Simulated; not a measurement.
Values are calculated unless marked as measured or tabulated.
Question: Coulomb parameter of the 6d shell of neutral meitnerium in the model configuration [Rn] 5f14 6d8 7s1, as a second difference U = [E(n + 0.5) + E(n - 0.5) - 2 E(n)] / (0.5)^2 with all orbitals relaxed. "Bare": the charge of the atom changes with n. "Screened": the 7s shell takes up the change at fixed total charge, which measures U(6d,6d) + U(7s,7s) - 2 U(6d,7s). Level of theory: scalar-relativistic Kohn-Sham, PBE, spin-unpolarised, spherical densities, point nucleus (a radial shooting solver on a logarithmic mesh with Libxc functionals). Estimate both.

Answer: U(bare) = 8.196 eV, U(screened by 7s) = 0.328 eV, against the Slater integral F0(6d,6d) = 12.180 eV with frozen orbitals. The step up makes a negative ion, whose loosely bound charge lowers the bare value.

Run times: 5 timed runs behind this took 0.29 s of wall time each, on one thread (processor not recorded).
